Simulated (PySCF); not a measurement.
Predicted microwave data (PBE0/def2-SVP geometry optimisation, gas phase in PySCF 2.14.0) for one isomer of [C5H4BrO]+:

- Rotational constants: A = 5862, B = 1043, C = 885.4 MHz
- Dipole components (about the centre of mass): |μa| = 6.85 D, |μb| = 0.81 D, |μc| = 0.00 D
- Inertial defect: 0.00 u·Å²
- κ: -0.94

Question: Which structure is it? (One computed conformer of each.)
A. `Brc1cccc[o+]1`
B. `BrC1=CC=[O+]C=C1`

Answer: A. It is Brc1cccc[o+]1, a near-prolate asymmetric top, point group Cs. The candidates at the same level (rigid rotor, commonest isotopes):

| SMILES | A (MHz) | B (MHz) | C (MHz) | μa (D) | μb (D) | μc (D) | Δ (u·Å²) | point group | rotor |
| --- | --- | --- | --- | --- | --- | --- | --- | --- | --- |
| Brc1cccc[o+]1 | 5862 | 1043 | 885.4 | 6.85 | 0.81 | 0.00 | 0.00 | Cs | near-prolate asymmetric top |
| Brc1cc[o+]cc1 | 5946 | 986.3 | 846.0 | 5.68 | 0.00 | 0.00 | 0.00 | C2v | near-prolate asymmetric top |

`Brc1cc[o+]cc1` has B 5 % too low. In the right answer the mirror of this Cs structure is the ab plane, so μc vanishes by symmetry. No structure here is proved a minimum.

Run times: of two timed runs behind this (PBE0/def2-SVP geometry optimisation; inputs of 11 atoms), the shorter took 36 s of wall time and the longer 38 s, on one thread of Arm Neoverse V2 or Intel Xeon 6975P-C. The hosts were shared with other jobs.
